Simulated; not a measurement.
Reactions of CH$_{5}$FOSi$_{2}$, SMILES `FC1O[SiH]1[SiH3]`.

Gas-phase electronic energies from the program, PBE0-D4/def2-TZVP geometries. CBS: MP2 limit from def2 TZ/QZ plus the TZ coupled-cluster correction, frozen cores. Double bonds are as drawn, so ΔE can hold a change between cis and trans. DFT in def2-TZVPP. B3LYP here is the variant with VWN-RPA as its local correlation; programs differ in this. Elements past krypton have def2 core potentials. For Br, Ga, Ge, Mg, Se, Sn outer-core shells are correlated without core-valence functions, which leaves a few kJ/mol of doubt a bond. Scalar relativity is left out up to krypton. Each species was taken in one conformer, which may not be the lowest.

```json
{"reaction": "`F[C@H]1O[Si@H]1[SiH3]` + `N=C(F)F` → `FC(F)=N[SiH3]` + `FC1O[SiH2]1`", "B3LYP-D4 (eV)": "-0.45", "r2SCAN-D4 (eV)": "-0.40", "ωB97X-V (eV)": "-0.44"}
{"reaction": "`F[C@H]1O[Si@H]1[SiH3]` + `[CH2]1[CH2][GaH]1` → `[SiH3][CH]1[CH2][GaH]1` + `FC1O[SiH2]1`", "B3LYP-D4 (eV)": "-0.71", "r2SCAN-D4 (eV)": "-0.51", "ωB97X-V (eV)": "-0.30"}
{"reaction": "`F[C@H]1O[Si@H]1[SiH3]` + `[CH3][SnH2][AlH2]` → `[CH3][SnH]([AlH2])[SiH3]` + `FC1O[SiH2]1`", "B3LYP-D4 (eV)": "-0.26", "r2SCAN-D4 (eV)": "-0.24", "ωB97X-V (eV)": "-0.24"}
{"reaction": "`F[C@H]1O[Si@H]1[SiH3]` + `[GeH3]/[CH]=C\\Br` → `F[C@H]1O[Si@H]1[GeH3]` + `[SiH3]/C=C/Br`", "B3LYP-D4 (eV)": "-0.33", "r2SCAN-D4 (eV)": "-0.33", "ωB97X-V (eV)": "-0.30"}
{"reaction": "`F[C@H]1O[Si@H]1[SiH3]` + `COB(N)O` → `COB(N)O[SiH3]` + `FC1O[SiH2]1`", "B3LYP-D4 (eV)": "-0.86", "r2SCAN-D4 (eV)": "-0.77", "ωB97X-V (eV)": "-0.84"}
{"reaction": "`F[C@H]1O[Si@H]1[SiH3]` + `[OH][MgH]` → `[MgH][O][SiH3]` + `FC1O[SiH2]1`", "B3LYP-D4 (eV)": "-1.17", "r2SCAN-D4 (eV)": "-1.12", "ωB97X-V (eV)": "-1.17"}
{"reaction": "`F[C@H]1O[Si@H]1[SiH3]` + `NC(Cl)=[Se]` → `[SiH3]NC(Cl)=[Se]` + `FC1O[SiH2]1`", "B3LYP-D4 (eV)": "-0.39", "r2SCAN-D4 (eV)": "-0.32", "ωB97X-V (eV)": "-0.38"}
```

**Question.** Give the CCSD(T)/CBS values in the same order. (An estimate is asked.)

**Answer.** The program gave: -0.45, -0.56, -0.31, -0.30, -0.86, -1.20, -0.44 eV.

Largest T1 diagnostic: 0.017, for `[SiH3][CH]1[CH2][GaH]1`.

Wall-clock times of runs on species here (4 to 14 atoms): PBE0-D4/def2-TZVPP single point (17 runs), 0.4 to 5.5 s each on 2 to 4 threads, plus one NVIDIA H100 GPU for one of the runs; CCSD(T)/def2-TZVPP single point (17 runs), 0.95 s to 4.8 min each on 2 to 4 threads, plus one NVIDIA H100 GPU for one of the runs. They ran on various AMD EPYC, Arm Neoverse and Intel Xeon processors (where recorded). Some hosts and some GPUs were shared, so the times are rough. The program was a development build.
